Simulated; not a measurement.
Program: an electronic-structure code. Geometries: PBE0-D4/def2-TZVP. ΔE: electronic, gas phase. CCSD(T)/CBS adds triple-zeta CCSD(T) − MP2 to the extrapolated MP2 energy (def2 sets, frozen cores). This one scheme is used for every species. For Ge outer-core shells are correlated without core-valence functions, which leaves a few kJ/mol of doubt a bond. Scalar relativity is left out up to krypton. One conformer a species, not always the lowest.

Reaction (formal exchange of groups at a B–F bond): `F[B](Cl)[GeH3]` + CH₃OH → `OC[B](Cl)[GeH3]` + H–F

```csv
level,ΔE (kcal/mol)
MP2/def2-TZVPP,32.0
HF/def2-QZVPP,39.3
```

**Question.** What does CCSD(T)/CBS give? (An estimate is asked.)

**Answer.** The program gave: +31.6 kcal/mol. The listed levels differ from it by 0.4, 7.7 kcal/mol.

Largest T1 diagnostic among the species: 0.013.

In def2-TZVPP, CCSD(T) changes the Hartree–Fock value by −6.4 kcal/mol (the triples alone add −0.7 kcal/mol) and MP2 changes it by −7.0 kcal/mol. The D4 term adds −2.5 kcal/mol with B3LYP and −1.4 kcal/mol with PBE0; it sums over pairs of atoms, weighted by their polarisabilities, and B3LYP, whose exchange is more repulsive, gets the larger term.

B3LYP here is the variant with VWN-RPA as its local correlation; programs differ in this.

CCSD(T)/CBS has its own doubt, a few kJ/mol and more with outer-core shells, so smaller differences from it don't rank the levels.

Wall-clock times of runs on species here (2 to 11 atoms): PBE0-D4/def2-TZVPP single point (4 runs), 0.15 to 4.7 s each on 2 to 4 threads; CCSD(T)/def2-QZVPP single point (2 runs), 0.75 to 87 s each on 2 threads. The processor was Arm Neoverse V1 (where recorded). Some hosts were shared with other jobs. The program was a development build.
